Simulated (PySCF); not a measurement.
Lowest singlet excitation (eV) of eight silicon and germanium compounds: TDA-PBE beside TDA-CAM-B3LYP, computed with PySCF for isolated molecules in the bases named; differences from unrounded values. The eight are the first of their class met in an unordered collection, after screening for sound electronic states; none was chosen by its value. Each molecule has one DFT geometry for both levels.

```tsv
molecule	basis	TDA-CAM-B3LYP	TDA-PBE	difference
C3H4ClFSi, SMILES ClC([SiH3])=C=CF	def2-SVPD	4.88	4.57	-0.31
C3H9ClOSi, SMILES CC[Si@](C)(O)Cl	def2-SVPD	7.54	6.36	-1.18
C3H8N2Si, SMILES C[Si@]1(N)C=NC1	def2-SVPD	4.26	3.96	-0.30
Si(AsH2)(F)(OH)2 (AsFH₄O₂Si), SMILES O[Si](O)(F)[AsH2]	def2-SVPD	6.62	5.84	-0.78
C5H12Si, SMILES CCC/C=C\[SiH3]	def2-SVPD	6.66	6.00	-0.66
C₂H₁₀N₂Si₂, SMILES CN[Si@@H]1NC[SiH2]1	def2-SVPD	5.77	4.76	-1.01
B(Me)2(SiH3) (C2H9BSi), SMILES CB([SiH3])C	def2-SVPD	4.82	4.47	-0.35
C₂H₄Cl₂Si₂, SMILES Cl[Si]([SiH3])(C#C)Cl	def2-SVPD	5.74	5.31	-0.43
```

TDA-PBE lies below TDA-CAM-B3LYP in 8 and above it in 0 of the eight; the mean signed difference is -0.63 and the largest -1.18 eV.
